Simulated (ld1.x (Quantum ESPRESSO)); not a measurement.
# Plane-wave convergence, PAW potential for californium (Cf)

```json
{
  "Element": "Cf",
  "Generator": "ld1.x (Quantum ESPRESSO) 7.5",
  "Type": "PAW",
  "Functional": "LDA (PZ)",
  "Relativity": "scalar-relativistic",
  "Frozen core": "[Rn] 5f9",
  "Valence charge": "3",
  "Reference configuration": "6d1.5 7s1.5 7p0",
  "Partial waves": "7s (bound): rcut 2.50, rcutus 3.35 bohr; 7s channel at 1.5 Ry: rcut 2.50, rcutus 3.35 bohr; 7p (bound, empty): rcut 2.70, rcutus 3.30 bohr; 7p channel at 2.35 Ry: rcut 2.70, rcutus 3.30 bohr; 6d (bound): rcut 3.15, rcutus 4.20 bohr; 6d channel at 2.05 Ry: rcut 3.15, rcutus 4.20 bohr",
  "Local potential": "all-electron potential smoothed inside 3.65 bohr (lloc = -2)",
  "Core correction": "Bessel-smoothed model core, default radius (core density twice the valence density)",
  "Augmentation charge": "BESSEL, radius 2.35 bohr"
}
```

The pseudo-atom Hamiltonian at the reference potential is diagonalised in spherical Bessel functions j_l(qr) that vanish at 20 bohr, with q² up to the cutoff. All-electron valence levels (Ry): 7s -0.3507, 7p -0.0852, 6d -0.1337.

Question: How do the lowest levels (Ry) of each channel move with the cutoff, and are there ghosts?

Answer:

```json
{"cutoff (Ry)": "8", "s #1": "-0.3507", "s #2": "-0.0052", "p #1": "-0.0944", "p #2": "0.0459", "d #1": "-0.1336", "d #2": "0.0543", "f #1": "0.0958", "f #2": "0.2078", "Σ f·Δε (mRy)": "0.1"}
{"cutoff (Ry)": "10", "s #1": "-0.3507", "s #2": "-0.0052", "p #1": "-0.0998", "p #2": "0.0444", "d #1": "-0.1337", "d #2": "0.0541", "f #1": "0.0958", "f #2": "0.2078", "Σ f·Δε (mRy)": "0.0"}
{"cutoff (Ry)": "400", "s #1": "-0.3507", "s #2": "-0.0052", "p #1": "-1.3080", "p #2": "-0.0851", "d #1": "-0.1337", "d #2": "0.0536", "f #1": "0.0958", "f #2": "0.2078", "Σ f·Δε (mRy)": "0.0"}
```

Result: ghost state, extra bound levels that the all-electron valence spectrum of the same l lacks: p at -17.8 eV (a true bound ghost makes a file unfit for plane-wave use); 10 mRy is reached at 6 Ry and 1 mRy at 6 Ry.

The cutoffs count occupied waves only; the empty 7p level needs 12 Ry at the loose tolerance. Test run stopped at test 6 of 9 (negative rho), 1 before it not solved.

Timing: the run behind this took 2.6 s of wall time on one thread (processor not recorded).
